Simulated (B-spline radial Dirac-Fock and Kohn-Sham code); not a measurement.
# Dipole and non-dipole photoemission parameters of Es 3d5/2

System: the free einsteinium atom, configuration [Rn] 5f11 7s2; threshold 4368.5 eV (orbital energy of the model). Method: Dirac-Hartree-Slater photoionisation with a Latter tail; cross sections with all multipoles, angular parameters from the dipole term and its interference with E2. Computed with a radial B-spline solver.

For linearly polarised light dσ/dΩ = σ/(4π) [1 + β P₂(cos θ) + (δ + γ cos²θ) sin θ cos φ], with θ from the polarisation vector and φ the angle between the beam and the projection of the electron momentum on the plane normal to the polarisation.

```
hν (eV)  σ (kb)      β       γ       δ
   4640     191  0.518  -0.231  -0.065
   5410     125  0.942  -0.369  -0.014
   6000    93.5  1.077  -0.262   0.023
   7700    44.8  1.224   0.172   0.082
   8480    33.5  1.244   0.364   0.100
 9251.7    25.6  1.253   0.542   0.115
   9680       ?      ?       ?       ?
  11500    12.8  1.243   0.992   0.153
```

Question: Give the values at 9680 eV.

Answer: σ = 22.2 kb, β = 1.254, γ = 0.635, δ = 0.123.
